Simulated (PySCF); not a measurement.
H₆BN, triplet, at the geometry of the source list (a higher spin typed on purpose: for a closed-shell molecule this is an excited state); SVWN5/def2-SVP run with PySCF.

PySCF was given this input:
```python
from pyscf import gto, scf, dft

mol = gto.Mole()
mol.atom = '''
    B    -0.824500    0.108500   -0.017900
    N     0.820900   -0.110000    0.018300
    H    -1.225800   -0.630900   -0.859700
    H    -0.985700    1.257400   -0.288300
    H    -1.207600   -0.172300    1.073800
    H     1.018100   -1.066800    0.287500
    H     1.215800    0.535400    0.692800
    H     1.188900    0.078800   -0.906600
'''
mol.basis = 'def2-svp'
mol.charge = 0
mol.spin = 2
mol.verbose = 3
mol.build()

mf = dft.UKS(mol)
mf.xc = 'lda,vwn'
mf.kernel()
```

Q: What does PySCF print? Leave out banner, timings and long lists.

A: 
```
SCF not converged.
SCF energy = -82.0824409692696 after 50 cycles  <S^2> = 2.0013485  2S+1 = 3.0008989
```

Convergence was not reached.
